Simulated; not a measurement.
Two isomers of C7H12: A = `CCC#CCCC`, B = `CC1=CCCCC1`.

Isolated molecules relaxed with PBE0-D4/def2-TZVP; ΔE leaves out vibrations. CCSD(T)/CBS adds triple-zeta CCSD(T) − MP2 to the extrapolated MP2 energy (def2 sets, frozen cores). DFT in def2-TZVPP. Each species was taken in one conformer, which may not be the lowest.

Which is lower in electronic energy at CCSD(T)/CBS, and by how much? (An estimate is asked.)

Computed: B, by 131.8 kJ/mol.

Give E(B) − E(A) in kJ/mol with PBE-D4, CCSD/def2-TZVPP, r2SCAN-D4, ωB97M-V, CCSD(T)/def2-TZVPP, PBE0-D4, HF/def2-TZVPP. (Estimate.)

Computed: PBE-D4 -138.5, CCSD/def2-TZVPP -131.1, r2SCAN-D4 -138.8, ωB97M-V -135.5, CCSD(T)/def2-TZVPP -132.6, PBE0-D4 -148.8, HF/def2-TZVPP -110.0. None reverses the order clearly.

Largest T1 diagnostic: 0.010.

From PBE to PBE0 (25 % exact exchange), in def2-TZVPP and without D4, E(B) − E(A) moves by −11.7 kJ/mol. In def2-TZVPP, CCSD(T) changes the Hartree–Fock value by −22.6 kJ/mol (the triples alone add −1.5 kJ/mol) and MP2 changes it by −19.2 kJ/mol.

Wall times of runs on species here (19 atoms): PBE0-D4/def2-TZVPP single point (2 runs), 4.6 to 9.5 s each; PBE0-D4/def2-TZVP relaxation (2 runs), 18 to 21 s each. They ran on one NVIDIA H100 GPU, with 2 threads of AMD EPYC 7R13. The hosts and some GPUs were shared, so the times are rough. The program was a development build.
